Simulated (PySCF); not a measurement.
Dipole response of Rn⁴⁹⁺ (radon, charge +49)

[Kr] 4d1, 2D determinant. Calculation: PySCF 2.14, in an uncontracted even-tempered set (18 s from 6.1 bohr⁻², ratio 2.5; 14 p from 8 bohr⁻², ratio 2.5; 8 d from 8 bohr⁻², ratio 2.5; 4 f from 32 bohr⁻², ratio 2.7; 3 g from 49 bohr⁻², ratio 2.7); scalar relativity by spin-free X2C-1e. Coupled (time-dependent) response in atomic units; α is the mean over directions.

```tsv
method	mean α (bohr³)	α xx, yy, zz	C₆ (like pair)	S(−4)
PBE0	0.02156	0.02088, 0.02088, 0.02291	0.005292	0.0001260
```

S(−4) is the Cauchy moment in α(ω) = α(0) + S(−4) ω² + …

Spin-orbit coupling is absent.

α(iu) at PBE0:

```tsv
u (hartree)	α(iu) (bohr³)
0	0.02156
2.00	0.02107
4.00	0.01974
8.00	0.01591
12.0	0.01229
16.0	0.009575
20.0	0.007667
30.0	0.004958
40.0	0.003616
60.0	0.002315
100	0.001287
```

A single London oscillator, α(iu) = α/(1 + u²/ω²), gives C₆ = (3/4) ω α². Matching the computed C₆ needs ω = 4 × 0.005292 / (3 × 0.02156²) = 15.2 hartree.

For an ion, C₆ is the dispersion term alone; charge-induced terms of lower order in 1/R come first.

The components differ because the open shell of this determinant is not spherical; for a pure term their mean is the scalar polarisability.

Spin-orbit coupling, absent here, splits the open shell strongly.
